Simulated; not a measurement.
Program: an electronic-structure code. Geometries: PBE0-D4/def2-TZVP. ΔE: electronic, gas phase. CCSD(T)/CBS adds triple-zeta CCSD(T) − MP2 to the extrapolated MP2 energy (def2 sets, frozen cores). Functionals use def2-TZVPP. For Mg outer-core shells are correlated without core-valence functions, which leaves a few kJ/mol of doubt a bond. Each species was taken in one conformer, which may not be the lowest.

`S[SiH](Cl)CCl` + `[OH][Mg][O][SiH3]` → `O[SiH](Cl)CCl` + `[SiH3][O][Mg][SH]`  (redistribution)

```json
{"level": "r2SCAN-D4", "ΔE (kJ/mol)": "-59.7"}
{"level": "r2SCAN", "ΔE (kJ/mol)": "-60.3"}
```

Question: What does CCSD(T)/CBS give? (An estimate is asked.)

Answer: Computed: -56.6 kJ/mol. The listed levels differ from it by -3.1, -3.7 kJ/mol.

Largest T1 diagnostic among the species: 0.011.

The D4 term adds +4.9 kJ/mol with B3LYP and +2.6 kJ/mol with PBE0; it sums over pairs of atoms, weighted by their polarisabilities, and B3LYP, whose exchange is more repulsive, gets the larger term. From PBE to PBE0 (25 % exact exchange), in def2-TZVPP and without D4, ΔE moves by −4.3 kJ/mol.

B3LYP here is the variant with VWN-RPA as its local correlation; programs differ in this.

CCSD(T)/CBS has its own doubt, a few kJ/mol and more with outer-core shells, so smaller differences from it don't rank the levels.

Wall times of runs on species here (8 to 9 atoms): PBE0-D4/def2-TZVPP single point (4 runs), 1.6 to 6 s each; CCSD(T)/def2-TZVPP single point (4 runs), 52 s to 3.4 min each. They ran on 2 to 4 threads of Arm Neoverse N1 or Arm Neoverse V1 (where recorded). Some hosts were shared with other jobs. The program was a development build.
